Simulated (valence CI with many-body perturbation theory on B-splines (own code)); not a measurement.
## Which ion has this spectrum?

A relativistic CI+MBPT calculation for an atom or ion with 51 electrons gives these levels (cm⁻¹):

```tsv
J	Parity	E	g
5/2	odd	0.0	0.60
7/2	odd	40721	0.91
5/2	odd	52707	0.97
3/2	odd	57197	0.89
1/2	odd	63807	-0.34
9/2	odd	66398	1.04
15/2	odd	79409	1.02
11/2	odd	80343	1.08
7/2	odd	82620	1.22
13/2	odd	87246	1.07
9/2	odd	100469	1.23
5/2	odd	110067	1.15
11/2	odd	116025	1.20
9/2	odd	119868	0.95
```

The energies are calculated, and their last digits are not significant.

Q: Which is it?
A. Rn35+
B. Fr36+
C. At34+
D. Pb31+

A: C. At34+, ground level (4f5/2^5) J=5/2.

The run behind this took 6.6 min on one thread of Intel Xeon at 2.3 GHz. The host was shared with other jobs.
